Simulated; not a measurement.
Neutral hassium, 108 electrons, occupied as [Rn] 5f13 6d7 7s2 (not the ground configuration).

Calculated with a radial shooting solver on a logarithmic mesh with Libxc functionals: Dirac Kohn-Sham, PBEsol, spin-unpolarised, spherical densities, finite nucleus; open shells are shared between the two j in proportion to 2j + 1; Fermi nuclear charge, rms radius 5.97 fm (estimated from 0.836 A^(1/3) + 0.57 fm).

Energy parts (hartree):
| part | energy |
|---|---|
| total | -42850.0583 |
| kinetic | 58820.9619 |
| electron-nucleus | -116486.7388 |
| Hartree | 15458.1720 |
| exchange-correlation | -642.4533 |

Orbitals (lengths in bohr, moments of r in powers of bohr; <r^-3> diverges for s and p1/2; r(90%) holds 90 % of the orbital's charge):
| orbital | occ. | eigenvalue (hartree) | <r^-3> | <r> | r(90%) |
|---|---|---|---|---|---|
| 1s1/2 | 2 | -6373.337 | - | 0.01052 | 0.0199 |
| 2s1/2 | 2 | -1272.249 | - | 0.04320 | 0.0695 |
| 2p1/2 | 2 | -1237.488 | - | 0.03387 | 0.0590 |
| 2p3/2 | 4 | -913.0959 | 64330 | 0.04655 | 0.0759 |
| 3s1/2 | 2 | -337.3060 | - | 0.1139 | 0.169 |
| 3p1/2 | 2 | -320.4822 | - | 0.1056 | 0.161 |
| 3p3/2 | 4 | -242.7225 | 17170 | 0.1282 | 0.193 |
| 3d3/2 | 4 | -216.2795 | 3104 | 0.1095 | 0.171 |
| 3d5/2 | 6 | -202.3818 | 2132 | 0.1158 | 0.179 |
| 4s1/2 | 2 | -94.27922 | - | 0.2447 | 0.351 |
| 4p1/2 | 2 | -86.15826 | - | 0.2405 | 0.349 |
| 4p3/2 | 4 | -64.33278 | 4941 | 0.2823 | 0.407 |
| 4d3/2 | 4 | -51.62611 | 867.7 | 0.2742 | 0.405 |
| 4d5/2 | 6 | -47.96579 | 575.6 | 0.2856 | 0.420 |
| 4f5/2 | 6 | -31.24907 | 154.6 | 0.2655 | 0.405 |
| 4f7/2 | 8 | -30.18899 | 141.0 | 0.2708 | 0.412 |
| 5s1/2 | 2 | -23.55149 | - | 0.4879 | 0.687 |
| 5p1/2 | 2 | -20.00320 | - | 0.4976 | 0.706 |
| 5p3/2 | 4 | -13.92852 | 1368 | 0.5815 | 0.824 |
| 5d3/2 | 4 | -8.74231 | 213.8 | 0.6206 | 0.896 |
| 5d5/2 | 6 | -7.86167 | 138.8 | 0.6468 | 0.934 |
| 6s1/2 | 2 | -3.96310 | - | 1.020 | 1.44 |
| 6p1/2 | 2 | -2.75244 | - | 1.100 | 1.57 |
| 5f5/2 | 5.57143 | -1.85949 | 25.76 | 0.7819 | 1.19 |
| 5f7/2 | 7.42857 | -1.68946 | 23.00 | 0.8013 | 1.22 |
| 6p3/2 | 4 | -1.58736 | 243.3 | 1.343 | 1.93 |
| 7s1/2 | 2 | -0.29242 | - | 2.729 | 4.01 |
| 6d3/2 | 2.8 | -0.27310 | 20.47 | 1.900 | 2.92 |
| 6d5/2 | 4.2 | -0.19387 | 11.87 | 2.077 | 3.23 |

The highest occupied level is 6d5/2 at -5.276 eV. The electron density at the nucleus is 2.456e+07 e/bohr^3. The density falls to 0.001 e/bohr^3 at r = 4.56 bohr.

The run behind this took 0.21 s of wall time on one thread (processor not recorded).
